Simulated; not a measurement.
Species: Cu. Configuration: [Ar] 3d10 4s1 (the NIST ground configuration).

Method: non-relativistic Kohn-Sham, r2SCAN, spin-polarised, spherical densities, point nucleus; open shells are filled with parallel spins first; meta-GGA in the generalised Kohn-Sham scheme; computed with a radial shooting solver on a logarithmic mesh with Libxc functionals.

Energy parts (hartree):
part                       energy
total                 -1640.51590
kinetic                1639.32346
electron-nucleus      -3927.55167
Hartree                 714.91340
exchange-correlation    -67.20109

Orbitals (lengths in bohr, moments of r in powers of bohr; r(90%) holds 90 % of the orbital's charge):
orbital,occ.,eigenvalue (hartree),r(90%),<r^2>,<r^4>,<r>
1s up,1,-322.4060,0.0942,0.003753,0.00003594,0.05292
1s down,1,-322.4050,0.0942,0.003753,0.00003594,0.05292
2s up,1,-38.57873,0.368,0.06693,0.007779,0.2383
2s down,1,-38.58145,0.368,0.06694,0.007781,0.2383
2p up,3,-33.75394,0.339,0.05288,0.005642,0.2077
2p down,3,-33.75564,0.339,0.05288,0.005644,0.2078
3s up,1,-4.21050,1.08,0.6028,0.5957,0.7220
3s down,1,-4.21378,1.08,0.6022,0.5933,0.7218
3p up,3,-2.69036,1.17,0.6743,0.8151,0.7549
3p down,3,-2.69315,1.17,0.6722,0.8055,0.7540
3d up,5,-0.19248,1.91,1.586,9.769,1.050
3d down,5,-0.18754,1.82,1.449,7.629,1.014
4s up,1,-0.18835,4.57,10.27,186.2,2.962
4s down,0,-0.12283,4.83,11.20,241.4,3.063

The highest occupied level is 3d down at -5.103 eV. The density falls to 0.001 e/bohr^3 at r = 4.11 bohr. Virial ratio -V/T = 2.00073. Summed over all electrons, <r^2> = 31.15 bohr^2, which gives a Langevin (diamagnetic) susceptibility term of -24.7 x 10^-6 cm^3/mol. The spin density at the nucleus is 4.755 e/bohr^3 (1s 0.062, 2s 0.106, 3s -0.044, 4s 4.631), a Fermi contact field of 249 T. For comparison, the ionisation energy in NIST's Atomic Spectra Database is 7.726 eV (measured). In exact Kohn-Sham theory the highest level is minus the ionisation energy, but local and semilocal functionals leave it too shallow, through self-interaction and a potential that decays too fast; potentials with the right tail come closer. Spin moment in Bohr magnetons: 1. The electron density at the nucleus is 1.663e+04 e/bohr^3.

Cost: the run behind this needed 0.15 s (wall time) on one thread (processor not recorded).
